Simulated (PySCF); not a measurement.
BrCl2FSi. Atoms are numbered in the order given.

```xyz
5

F     -0.6733    -1.8785     0.0000
Si    -0.4662    -0.2859     0.0000
Cl    -1.3447     0.4697    -1.6610
Cl    -1.3447     0.4697     1.6610
Br     1.6659     0.1411     0.0000
```
Charge 0, spin multiplicity 1.

Geometry optimised at ωB97X-D3(BJ)/def2-SVP.

Method: PBE/def2-TZVP (PySCF).

ESP charges are fitted to the potential on shells at 1.4 to 2.0 van der Waals radii. Atomic charges (e):

```
atom  Löwdin  meta-Löwdin    IAO  ESP fit  Mulliken
----  ------  -----------  -----  -------  --------
F1      0.05        -0.46  -0.50    -0.05     -0.23
Si2    -0.96         1.10   1.20    -0.06      0.63
Cl3     0.31        -0.23  -0.26     0.03     -0.14
Cl4     0.31        -0.23  -0.26     0.03     -0.14
Br5     0.28        -0.19  -0.19     0.05     -0.11
```

Computed Mayer and Wiberg (Löwdin basis) orders of the bonds:
```json
[
 {"bond": "F1–Si2", "Mayer": "1.19", "Wiberg": "1.76"},
 {"bond": "Si2–Cl3", "Mayer": "1.26", "Wiberg": "1.92"},
 {"bond": "Si2–Cl4", "Mayer": "1.26", "Wiberg": "1.92"},
 {"bond": "Si2–Br5", "Mayer": "1.26", "Wiberg": "1.88"}
]
```
